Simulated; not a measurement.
Nudged elastic band run: FH7W

Input:

```yaml
crystal:
  periodic: [false, false, false]
  atoms:
    - { symbol: W, position_ang: [-0.553017, -0.561014, 0.13072] }
    - { symbol: F, position_ang: [0.221939, 0.231977, 1.675399] }
    - { symbol: H, position_ang: [0.893973, -0.307883, -0.647394] }
    - { symbol: H, position_ang: [-0.306997, 0.882745, -0.656036] }
    - { symbol: H, position_ang: [-2.035689, 0.013407, -0.503796] }
    - { symbol: H, position_ang: [0.039434, -2.042747, -0.489425] }
    - { symbol: H, position_ang: [-0.587713, -0.609598, -1.569358] }
    - { symbol: H, position_ang: [2.572499, 2.663081, 2.442825] }
    - { symbol: H, position_ang: [2.059972, 2.130631, 2.364265] }
basis:
  gaussian: { orbitals: def2-mTZVP }
hamiltonian:
  xc: b3lyp
neb:
  order_check: false
  images: 7
  f_tol: 0.03
  max_iterations: 60
  final_atoms:
    - { symbol: W, position_ang: [0.11423547, 0.11580211, -0.48867447] }
    - { symbol: F, position_ang: [0.37704095, 0.40534641, 2.29797706] }
    - { symbol: H, position_ang: [1.5452473, -0.54020169, 0.12802552] }
    - { symbol: H, position_ang: [-0.57081607, 1.54010348, 0.11185233] }
    - { symbol: H, position_ang: [-1.3611266, -0.08155869, 0.30740948] }
    - { symbol: H, position_ang: [-0.06424161, -1.35652022, 0.31743003] }
    - { symbol: H, position_ang: [-0.02066106, -0.03496063, -2.22019157] }
    - { symbol: H, position_ang: [1.2553057, 1.28005784, -0.01090977] }
    - { symbol: H, position_ang: [1.02941693, 1.07253039, 2.30428139] }
  initial_path:
    images:
      - { positions_ang: [[-0.553017, -0.561014, 0.13072], [0.221939, 0.231977, 1.675399], [0.893973, -0.307883, -0.647394], [-0.306997, 0.882745, -0.656036], [-2.035689, 0.013407, -0.503796], [0.039434, -2.042747, -0.489425], [-0.587713, -0.609598, -1.569358], [2.572499, 2.663081, 2.442825], [2.059972, 2.130631, 2.364265]] }
      - { positions_ang: [[-0.41816507, -0.42430243, 0.10441316], [0.1888321, 0.19684124, 1.8116832], [1.09660427, -0.23475117, -0.49933675], [-0.23432166, 1.08802106, -0.50628538], [-1.95969592, 0.00681032, -0.35130943], [0.02684476, -1.96510641, -0.34006405], [-0.46434248, -0.48138075, -1.5996765], [2.26440631, 2.34651013, 1.96523217], [1.80423868, 1.86795702, 2.16254358]] }
      - { positions_ang: [[-0.28331315, -0.28759085, 0.07810632], [0.1557252, 0.16170549, 1.94796739], [1.29923554, -0.16161934, -0.35127949], [-0.16164631, 1.29329712, -0.35653475], [-1.88370283, 0.00021363, -0.19882286], [0.01425552, -1.88746582, -0.1907031], [-0.34097197, -0.35316351, -1.629995], [1.95631363, 2.02993925, 1.48763934], [1.54850537, 1.60528303, 1.96082216]] }
      - { positions_ang: [[-0.14846122, -0.15087928, 0.05179948], [0.1226183, 0.12656973, 2.08425159], [1.50186681, -0.08848751, -0.20322224], [-0.08897097, 1.49857318, -0.20678413], [-1.80770975, -0.00638305, -0.04633629], [0.00166628, -1.80982524, -0.04134216], [-0.21760145, -0.22494626, -1.6603135], [1.64822094, 1.71336838, 1.01004651], [1.29277205, 1.34260905, 1.75910074]] }
      - { positions_ang: [[-0.01360929, -0.01416771, 0.02549264], [0.08951141, 0.09143397, 2.22053579], [1.70449808, -0.01535568, -0.05516499], [-0.01629563, 1.70384924, -0.05703351], [-1.73171666, -0.01297973, 0.10615027], [-0.01092296, -1.73218465, 0.10801879], [-0.09423093, -0.09672902, -1.690632], [1.34012826, 1.3967975, 0.53245368], [1.03703873, 1.07993507, 1.55737932]] }
      - { positions_ang: [[0.0183519, 0.01832475, -0.10304914], [0.16139379, 0.16991208, 2.2398961], [1.66468538, -0.14656718, -0.00936736], [-0.15492574, 1.6629128, -0.01481205], [-1.63906915, -0.03012447, 0.15646508], [-0.02425262, -1.63826854, 0.1603716], [-0.07583846, -0.08128692, -1.82302189], [1.31892262, 1.36761259, 0.39661282], [1.03513328, 1.0780839, 1.74410484]] }
      - { positions_ang: [[0.05031309, 0.0508172, -0.23159091], [0.23327618, 0.24839019, 2.25925642], [1.62487269, -0.27777868, 0.03643026], [-0.29355585, 1.62197636, 0.02740941], [-1.54642163, -0.04726921, 0.20677988], [-0.03758228, -1.54435243, 0.21272441], [-0.057446, -0.06584482, -1.95541178], [1.29771698, 1.33842767, 0.26077195], [1.03322783, 1.07623273, 1.93083036]] }
      - { positions_ang: [[0.08227428, 0.08330966, -0.36013269], [0.30515856, 0.3268683, 2.27861674], [1.58506, -0.40899019, 0.08222789], [-0.43218596, 1.58103992, 0.06963087], [-1.45377412, -0.06441395, 0.25709468], [-0.05091194, -1.45043633, 0.26507722], [-0.03905353, -0.05040273, -2.08780168], [1.27651134, 1.30924276, 0.12493109], [1.03132238, 1.07438156, 2.11755588]] }
      - { positions_ang: [[0.11423547, 0.11580211, -0.48867447], [0.37704095, 0.40534641, 2.29797706], [1.5452473, -0.54020169, 0.12802552], [-0.57081607, 1.54010348, 0.11185233], [-1.3611266, -0.08155869, 0.30740948], [-0.06424161, -1.35652022, 0.31743003], [-0.02066106, -0.03496063, -2.22019157], [1.2553057, 1.28005784, -0.01090977], [1.02941693, 1.07253039, 2.30428139]] }
```

Launched with:

```bash
$ dft run input.yaml --threads 1 --pin off --max-ram 2048MiB --backend cpu --events-out ev --progress --plain --runs-dir out
```

Output, in part (warnings, iteration lines):

```
NEB end point (image 0): max|allowed force component| = 2.158e-2 eV/Å (the criterion of neb.relax_end_points is 1.000e-2)
NEB end point (image 8): max|allowed force component| = 1.110e-2 eV/Å (the criterion of neb.relax_end_points is 1.000e-2)
NEB iter   1: max|band force component| = 1.081e1 eV/Å  barrier→ = 5.9987 eV  barrier← = 5.1334 eV  Δτ_max = 0.2000 Å  (252 SCF iters)
NEB iter   2: max|band force component| = 8.428e0 eV/Å  barrier→ = 4.1879 eV  barrier← = 3.3227 eV  Δτ_max = 0.2000 Å  (262 SCF iters)
NEB iter   3: max|band force component| = 3.190e0 eV/Å  barrier→ = 4.2625 eV  barrier← = 3.3973 eV  Δτ_max = 0.2000 Å  (256 SCF iters)
NEB iter   4: max|band force component| = 2.800e0 eV/Å  barrier→ = 3.2895 eV  barrier← = 2.4242 eV  Δτ_max = 0.1923 Å  (252 SCF iters)
NEB iter   5: max|band force component| = 2.673e0 eV/Å  barrier→ = 2.9525 eV  barrier← = 2.0872 eV  Δτ_max = 0.1981 Å  (250 SCF iters)
NEB iter   6: max|band force component| = 2.379e0 eV/Å  barrier→ = 2.6330 eV  barrier← = 1.7678 eV  Δτ_max = 0.2000 Å  (234 SCF iters)
NEB iter   7: max|band force component| = 2.109e0 eV/Å  barrier→ = 2.3256 eV  barrier← = 1.4603 eV  Δτ_max = 0.2000 Å  (237 SCF iters)
NEB iter   8: max|band force component| = 2.032e0 eV/Å  barrier→ = 2.0468 eV  barrier← = 1.1815 eV  Δτ_max = 0.2000 Å  (233 SCF iters)
NEB iter   9: max|band force component| = 1.484e0 eV/Å  barrier→ = 2.2248 eV  barrier← = 1.3595 eV  Δτ_max = 0.2000 Å  (240 SCF iters)
NEB iter  10: max|band force component| = 1.438e0 eV/Å  barrier→ = 2.2471 eV  barrier← = 1.3819 eV  Δτ_max = 0.2000 Å  (239 SCF iters)
NEB iter  11: max|band force component| = 1.294e0 eV/Å  barrier→ = 1.9292 eV  barrier← = 1.0640 eV  Δτ_max = 0.2000 Å  (240 SCF iters)
NEB iter  12: max|band force component| = 8.375e-1 eV/Å  barrier→ = 1.7407 eV  barrier← = 0.8755 eV  Δτ_max = 0.2000 Å  (233 SCF iters)
NEB iter  13: max|band force component| = 8.162e-1 eV/Å  barrier→ = 1.6862 eV  barrier← = 0.8209 eV  Δτ_max = 0.2000 Å  (226 SCF iters)
NEB iter  14: max|band force component| = 8.525e-1 eV/Å  barrier→ = 1.6682 eV  barrier← = 0.8029 eV  Δτ_max = 0.2000 Å  (229 SCF iters)
NEB iter  15: max|band force component| = 1.886e0 eV/Å  barrier→ = 1.4297 eV  barrier← = 0.5645 eV  Δτ_max = 0.1022 Å  (228 SCF iters)
NEB iter  16: max|band force component| = 1.007e0 eV/Å  barrier→ = 1.3664 eV  barrier← = 0.5011 eV  Δτ_max = 0.1012 Å  (214 SCF iters)
NEB iter  17: max|band force component| = 1.323e0 eV/Å  barrier→ = 1.2717 eV  barrier← = 0.4064 eV  Δτ_max = 0.0504 Å  (215 SCF iters)
NEB iter  18: max|band force component| = 1.432e0 eV/Å  barrier→ = 1.1280 eV  barrier← = 0.2627 eV  Δτ_max = 0.0500 Å  (213 SCF iters)
NEB iter  19: max|band force component| = 1.369e0 eV/Å  barrier→ = 1.0002 eV  barrier← = 0.1350 eV  Δτ_max = 0.1004 Å  (212 SCF iters)
NEB iter  20: max|band force component| = 1.235e0 eV/Å  barrier→ = 0.8920 eV  barrier← = 0.0267 eV  Δτ_max = 0.2000 Å  (216 SCF iters)
NEB iter  21: max|band force component| = 5.005e0 eV/Å  barrier→ = 0.8653 eV  barrier← = 0.0000 eV  Δτ_max = 0.1011 Å  (229 SCF iters)
NEB iter  22: max|band force component| = 1.659e0 eV/Å  barrier→ = 0.8653 eV  barrier← = 0.0000 eV  Δτ_max = 0.2000 Å  (215 SCF iters)
NEB iter  23: max|band force component| = 7.209e-1 eV/Å  barrier→ = 0.8653 eV  barrier← = 0.0000 eV  Δτ_max = 0.2000 Å  (217 SCF iters)
NEB iter  24: max|band force component| = 1.111e0 eV/Å  barrier→ = 0.8653 eV  barrier← = 0.0000 eV  Δτ_max = 0.2000 Å  (220 SCF iters)
NEB iter  25: max|band force component| = 1.595e0 eV/Å  barrier→ = 0.8653 eV  barrier← = 0.0000 eV  Δτ_max = 0.1005 Å  (216 SCF iters)
NEB iter  26: max|band force component| = 2.794e0 eV/Å  barrier→ = 0.8653 eV  barrier← = 0.0000 eV  Δτ_max = 0.0501 Å  (220 SCF iters)
NEB iter  27: max|band force component| = 1.156e0 eV/Å  barrier→ = 0.8653 eV  barrier← = 0.0000 eV  Δτ_max = 0.1007 Å  (214 SCF iters)
NEB iter  28: max|band force component| = 1.399e0 eV/Å  barrier→ = 0.8653 eV  barrier← = 0.0000 eV  Δτ_max = 0.2000 Å  (214 SCF iters)
NEB iter  29: max|band force component| = 2.087e0 eV/Å  barrier→ = 0.8653 eV  barrier← = 0.0000 eV  Δτ_max = 0.1014 Å  (212 SCF iters)
NEB iter  30: max|band force component| = 1.233e0 eV/Å  barrier→ = 0.8653 eV  barrier← = 0.0000 eV  Δτ_max = 0.2000 Å  (213 SCF iters)
NEB iter  31: max|band force component| = 2.335e0 eV/Å  barrier→ = 0.8653 eV  barrier← = 0.0000 eV  Δτ_max = 0.1007 Å  (214 SCF iters)
NEB iter  32: max|band force component| = 7.084e-1 eV/Å  barrier→ = 0.8653 eV  barrier← = 0.0000 eV  Δτ_max = 0.2000 Å  (211 SCF iters)
NEB iter  33: max|band force component| = 9.297e-1 eV/Å  barrier→ = 0.8653 eV  barrier← = 0.0000 eV  Δτ_max = 0.0999 Å  (216 SCF iters)
NEB iter  34: max|band force component| = 9.273e-1 eV/Å  barrier→ = 0.8653 eV  barrier← = 0.0000 eV  Δτ_max = 0.0999 Å  (211 SCF iters)
NEB iter  35: max|band force component| = 6.686e-1 eV/Å  barrier→ = 0.8653 eV  barrier← = 0.0000 eV  Δτ_max = 0.1027 Å  (211 SCF iters)
NEB iter  36: max|band force component| = 6.022e-1 eV/Å  barrier→ = 0.8653 eV  barrier← = 0.0000 eV  Δτ_max = 0.0991 Å  (209 SCF iters)
NEB iter  37: max|band force component| = 3.991e-1 eV/Å  barrier→ = 0.8349 eV  barrier← = -0.0303 eV  CI = image 7  Δτ_max = 0.1020 Å  (210 SCF iters)
NEB iter  38: max|band force component| = 4.337e-1 eV/Å  barrier→ = 0.8517 eV  barrier← = -0.0135 eV  CI = image 7  Δτ_max = 0.0505 Å  (211 SCF iters)
NEB iter  39: max|band force component| = 4.093e-1 eV/Å  barrier→ = 0.8342 eV  barrier← = -0.0310 eV  CI = image 7  Δτ_max = 0.0505 Å  (207 SCF iters)
NEB iter  40: max|band force component| = 5.552e-1 eV/Å  barrier→ = 0.8225 eV  barrier← = -0.0427 eV  CI = image 7  Δτ_max = 0.0251 Å  (215 SCF iters)
NEB iter  41: max|band force component| = 3.917e-1 eV/Å  barrier→ = 0.8239 eV  barrier← = -0.0413 eV  CI = image 7  Δτ_max = 0.0251 Å  (202 SCF iters)
NEB iter  42: max|band force component| = 3.697e-1 eV/Å  barrier→ = 0.8192 eV  barrier← = -0.0461 eV  CI = image 7  Δτ_max = 0.0504 Å  (212 SCF iters)
NEB iter  43: max|band force component| = 3.072e-1 eV/Å  barrier→ = 0.8135 eV  barrier← = -0.0517 eV  CI = image 7  Δτ_max = 0.0501 Å  (206 SCF iters)
NEB iter  44: max|band force component| = 2.951e-1 eV/Å  barrier→ = 0.8102 eV  barrier← = -0.0551 eV  CI = image 7  Δτ_max = 0.0510 Å  (211 SCF iters)
NEB iter  45: max|band force component| = 2.740e-1 eV/Å  barrier→ = 0.8107 eV  barrier← = -0.0545 eV  CI = image 7  Δτ_max = 0.0503 Å  (202 SCF iters)
NEB iter  46: max|band force component| = 1.936e-1 eV/Å  barrier→ = 0.8078 eV  barrier← = -0.0574 eV  CI = image 7  Δτ_max = 0.0501 Å  (207 SCF iters)
NEB iter  47: max|band force component| = 2.786e-1 eV/Å  barrier→ = 0.8053 eV  barrier← = -0.0600 eV  CI = image 7  Δτ_max = 0.0250 Å  (197 SCF iters)
NEB iter  48: max|band force component| = 2.730e-1 eV/Å  barrier→ = 0.8040 eV  barrier← = -0.0613 eV  CI = image 7  Δτ_max = 0.0250 Å  (181 SCF iters)
NEB iter  49: max|band force component| = 2.982e-1 eV/Å  barrier→ = 0.8029 eV  barrier← = -0.0624 eV  CI = image 7  Δτ_max = 0.0503 Å  (199 SCF iters)
NEB iter  50: max|band force component| = 4.127e-1 eV/Å  barrier→ = 0.8047 eV  barrier← = -0.0606 eV  CI = image 7  Δτ_max = 0.1009 Å  (204 SCF iters)
NEB iter  51: max|band force component| = 4.673e-1 eV/Å  barrier→ = 0.8216 eV  barrier← = -0.0437 eV  CI = image 7  Δτ_max = 0.1009 Å  (203 SCF iters)
NEB iter  52: max|band force component| = 5.028e-1 eV/Å  barrier→ = 0.8368 eV  barrier← = -0.0285 eV  CI = image 7  Δτ_max = 0.1007 Å  (202 SCF iters)
NEB iter  53: max|band force component| = 7.719e-1 eV/Å  barrier→ = 0.8483 eV  barrier← = -0.0169 eV  CI = image 7  Δτ_max = 0.1007 Å  (205 SCF iters)
NEB iter  54: max|band force component| = 9.136e-1 eV/Å  barrier→ = 0.8635 eV  barrier← = -0.0017 eV  CI = image 7  Δτ_max = 0.2000 Å  (212 SCF iters)
NEB iter  55: max|band force component| = 3.340e0 eV/Å  barrier→ = 0.8972 eV  barrier← = 0.0319 eV  CI = image 7  Δτ_max = 0.1023 Å  (224 SCF iters)
NEB iter  56: max|band force component| = 7.634e-1 eV/Å  barrier→ = 0.9069 eV  barrier← = 0.0416 eV  CI = image 7  Δτ_max = 0.2000 Å  (207 SCF iters)
NEB iter  57: max|band force component| = 7.228e-1 eV/Å  barrier→ = 0.9316 eV  barrier← = 0.0664 eV  CI = image 7  Δτ_max = 0.2000 Å  (206 SCF iters)
NEB iter  58: max|band force component| = 1.344e0 eV/Å  barrier→ = 0.9793 eV  barrier← = 0.1140 eV  CI = image 7  Δτ_max = 0.0996 Å  (218 SCF iters)
NEB iter  59: max|band force component| = 8.959e-1 eV/Å  barrier→ = 1.0091 eV  barrier← = 0.1439 eV  CI = image 7  Δτ_max = 0.1976 Å  (200 SCF iters)
NEB iter  60: max|band force component| = 9.125e-1 eV/Å  barrier→ = 1.0604 eV  barrier← = 0.1951 eV  CI = image 7  Δτ_max = 0.2000 Å  (204 SCF iters)
Error: NEB band did not converge after 60 iterations: max|band force component| = 9.13e-1 eV/Å (threshold 3.0e-2); raise `neb.max_iterations` in a new run, which can start from the last band evaluated (`neb.initial_path`, with `crystal.atoms` and `neb.final_atoms` set to its first and last images), …
```

It did not converge within its limit. The band didn't meet its force threshold, so its energies are provisional: the largest band force was still 0.91 eV/Å, and over the last iterations the top moved between 0.98 and 1.06 eV. Neighbouring images lie up to 3.5 Å apart, so the band is torn or far too coarse. Inner images lie below an end point, which means an intermediate or an end that isn't the lowest structure nearby. The orbitals stay closed-shell, which can raise the energy where a bond breaks towards radicals; this wasn't checked here.

Final band (atoms are numbered from 1 in the order of the input):

| image | path coordinate (Å) | energy (eV) | W1–F2 (Å) | H8–H9 (Å) | W1–H8 (Å) |
| --- | --- | --- | --- | --- | --- |
| 0 | 0.00 | 0.00 | 1.90 | 0.74 | 5.05 |
| 1 | 3.53 | 0.01 | 1.90 | 0.74 | 4.86 |
| 2 | 7.06 | -1.11 | 1.83 | 0.74 | 4.24 |
| 3 | 10.59 | -0.52 | 1.89 | 0.77 | 2.12 |
| 4 | 14.12 | -1.40 | 1.86 | 1.79 | 1.71 |
| 5 | 17.65 | -0.58 | 1.86 | 0.75 | 3.44 |
| 6 | 21.11 | -0.69 | 1.90 | 0.83 | 1.91 |
| 7 | 24.56 | 1.06 | 2.66 | 2.31 | 1.72 |
| 8 | 26.50 | 0.87 | 2.81 | 2.34 | 1.70 |

The run took 25 min on 1 thread of Arm Neoverse V1, on a shared host, peak memory 0.15 GiB.
